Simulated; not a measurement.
Reactions of C₂H₉NOSi, SMILES `CCO[SiH2]N`.

Program: an electronic-structure code. Geometries: PBE0-D4/def2-TZVP. ΔE: electronic, gas phase. CCSD(T)/CBS adds triple-zeta CCSD(T) − MP2 to the extrapolated MP2 energy (def2 sets, frozen cores). This one scheme is used for every species. DFT in def2-TZVPP. Each species was taken in one conformer, which may not be the lowest.

| reaction | r2SCAN-D4 (kJ/mol) | CCSD(T)/CBS(def2) (kJ/mol) |
| --- | --- | --- |
| `CCO[SiH2]N` + `O[SiH2][AlH][Cl]` → `CCO[SiH2]Cl` + `[NH2][AlH][SiH2]O` | 27 | 28 |
| `CCO[SiH2]N` + CH₄ → `CCO[SiH2]C` + NH₃ | 68 | 68 |
| `CCO[SiH2]N` + `FC[SiH3]` → `N[SiH2]C(F)[SiH3]` + `CCO` | 115 | 117 |
| `CCO[SiH2]N` + `CBCl` → `N[SiH2]CBCl` + `CCO` | 95 | 96 |
| `CCO[SiH2]N` → `C[SiH2]NCO` | 115 | 120 |
| `CCO[SiH2]N` + `c1cc[nH]c1` → `Cc1ccc[nH]1` + `CO[SiH2]N` | 0 | 1 |
| `CCO[SiH2]N` + HCl → `CCO[SiH2]Cl` + NH₃ | -49 | -47 |
| `CCO[SiH2]N` + PH₃ → `CCO[SiH2]P` + NH₃ | 41 | 44 |
| `CCO[SiH2]N` + BH₃ → `B[SiH2]OCC` + NH₃ | 82 | 88 |
| `CCO[SiH2]N` → `C[Si](C)(N)O` | -142 | -140 |

Largest T1 diagnostic: 0.013, for PH₃.

Wall-clock times of runs on species here: PBE0-D4/def2-TZVP vibrational analysis (14 runs), 1.5 s to 5.1 min each. They ran on 2 to 4 threads of various AMD EPYC, Arm Neoverse and Intel Xeon processors (where recorded). Some shared hosts; development build.
